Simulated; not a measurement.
C3H9Cl3Ga3N3⁺, that is (ClGaNMe)3 ring with one electron fewer. The state is a doublet with charge 1. Geometry PBE-D4/def2-SVP; atoms count from 1.

```xyz
21

Ga   -0.922   -0.585   -1.482
Cl   -1.980   -1.370   -3.153
N    -1.860   -0.048    0.047
C    -3.328   -0.073    0.025
Ga   -0.978    0.486    1.567
Cl   -1.886    0.982    3.424
N     0.920    0.544    1.487
C     1.644    1.012    2.651
Ga    1.911    0.023   -0.047
Cl    4.031    0.039    0.110
N     0.949   -0.505   -1.520
C     1.650   -0.884   -2.753
H    -3.742    0.899   -0.331
H    -3.707   -0.856   -0.663
H    -3.748   -0.255    1.036
H     1.095    0.799    3.593
H     2.676    0.604    2.690
H     1.753    2.126    2.610
H     1.098   -1.672   -3.305
H     2.676   -1.250   -2.542
H     1.748   -0.015   -3.444
```

Single mean-field runs in def2-TZVP are fitted with def2-universal-jkfit.

Estimate the Mulliken populations from the PBE0/def2-TZVP orbitals of the program.


```
atom  charge (e)  spin (α − β)
 Ga1        0.50          0.01
 Cl2       -0.19          0.01
  N3       -0.21          0.12
  C4       -0.33          0.00
 Ga5        0.48         -0.06
 Cl6       -0.18          0.00
  N7       -0.10          0.73
  C8       -0.34         -0.03
 Ga9        0.48         -0.07
Cl10       -0.18          0.00
 N11       -0.21          0.14
 C12       -0.33         -0.01
 H13        0.17          0.01
 H14        0.17          0.00
 H15        0.16          0.00
 H16        0.20          0.02
 H17        0.19          0.02
 H18        0.21          0.08
 H19        0.17          0.00
 H20        0.16          0.00
 H21        0.17          0.01
```
Mulliken values depend strongly on the basis.

Where does the spin sit?

Summed by element: Ga -0.12, Cl 0.01, N 0.99, C -0.04, H 0.16, of 1 unpaired in all. Largest on single atoms: N7 0.73, N11 0.14, N3 0.12.

And the Mayer bond orders between heavy atoms (over 0.3)?

Ga1–Cl2 1.18 (2.13 Å); Ga1–N3 1.02 (1.87 Å); Ga1–N11 1.02 (1.87 Å); N3–C4 0.90 (1.47 Å); N3–Ga5 1.23 (1.84 Å); Ga5–Cl6 1.20 (2.13 Å); Ga5–N7 0.87 (1.90 Å); N7–C8 1.00 (1.45 Å); N7–Ga9 0.87 (1.90 Å); Ga9–Cl10 1.20 (2.13 Å); Ga9–N11 1.22 (1.84 Å); N11–C12 0.90 (1.47 Å).
